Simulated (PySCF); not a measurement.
Work out the structure from these simulated measurements.

Elements present: C, F and H. Monoisotopic mass: 124.0500 u.

- UV, strongest line: among the 6 lowest singlet transitions: S2 at 7.62 eV (163 nm, f = 0.456) [TDDFT PBE0/def2-SVPD]
- NMR, other nuclei: isotropic shieldings of nuclei other than C and H, by class: 257 (3 F) ppm [GIAO PBE0/pcSseg-1]
- 13C NMR: chemical shifts (computed TMS as zero) by class: 145.1 (1 C), 135.7 (1 C), 123.7 (1 C), 39.8 (1 C), 33.5 (1 C) ppm [GIAO PBE0/pcSseg-1]
- 1H NMR: chemical shifts (computed TMS as zero) by class: 6.05 (1 H), 5.58 (1 H), 5.39 (1 H), 2.43 (2 H), 2.07 (2 H) ppm [GIAO PBE0/pcSseg-1]
- Rotational structure: rotational constants A, B, C: 4.641, 0.943, 0.937 GHz [GFN2-xTB]
- Dipole: 2.36 D [PBE0/def2-SVPD]

The electronic properties come from PySCF, for the isolated species, density fitting. Levels stand in brackets. Geometry: GFN2-xTB, one conformer, isolated molecule. NMR values are class means; diastereotopic atoms form classes of their own.

Problem. Which formula fits the mass and the elements?

Solution. C5H7F3 (calculated 124.0500). No other formula that holds each of these elements comes within 0.0003 u with a fitting electron parity and a possible valence count.

Problem. What is the compound? Reason from the data.

Solution. Numbering: `[CH2:1]=[CH:2][CH2:3][CH2:4][C:5]([F:6])([F:7])[F:8]`. Its formula, C5H7F3, gives 1 degree of unsaturation: 0 rings and 1 π bond in the structure found. 5 carbons fall into 5 classes; from least to most shielded: alkene CH carbon [C2] (145.1 ppm), CF3 carbon [C5] (135.7 ppm), terminal =CH2 carbon [C1] (123.7 ppm), chain CH2 carbon [C4] (39.8 ppm), allylic carbon [C3] (33.5 ppm). Hydrogen classes from least to most shielded: 1 H on an alkene CH carbon, C2 (6.05 ppm), 1 H on a terminal =CH2 carbon, C1 (5.58 ppm), 1 H on a terminal =CH2 carbon, C1 (5.39 ppm), 2 H on an allylic carbon, C3 (2.43 ppm), 2 H on a chain CH2 carbon, C4 (2.07 ppm). The other shieldings belong to: 257 ppm, fluorine of a CF3 group [F6/F7/F8]. The optimised geometry has point group C1 and is an asymmetric top. Structure: `C=CCCC(F)(F)F`. Computed isomers that give other values at the same levels: `C/C(=C\C(F)F)CF` (13C chemical shifts (computed TMS as zero) by class: 156.6 (1 C), 123.0 (1 C), 118.6 (1 C), 87.9 (1 C), 14.5 (1 C) ppm); `F[C@@H]1CCCC1(F)F` (rotational constant A: 2.655 GHz; this holds for the one conformer computed); `CCCC(F)=C(F)F` (13C chemical shifts (computed TMS as zero) by class: 166.3 (1 C), 139.9 (1 C), 34.2 (1 C), 26.4 (1 C), 16.7 (1 C) ppm). The assignments are read from this structure; whether some other isomer fits the data as well wasn't checked.

Shape of the structure used: `[CH2:1]=[CH:2][CH2:3][CH2:4][C:5]([F:6])([F:7])[F:8]`: C1–C2–C3–C4 -119°, C2–C3–C4–C5 180°, C3–C4–C5–F6 61°.

Run times: 5 timed runs behind this (inputs of 15 atoms) needed 13 to 62 s of wall time each (median 34 s), on one thread of Arm Neoverse V1 or Intel Xeon Platinum 8581C (where recorded). For example: PBE0/pcSseg-1 NMR shielding (3 runs), 13 to 36 s each; TDDFT PBE0/def2-SVPD, 34 s. Each time covers all that its run computed. Some hosts were shared with other jobs, which can slow a run.
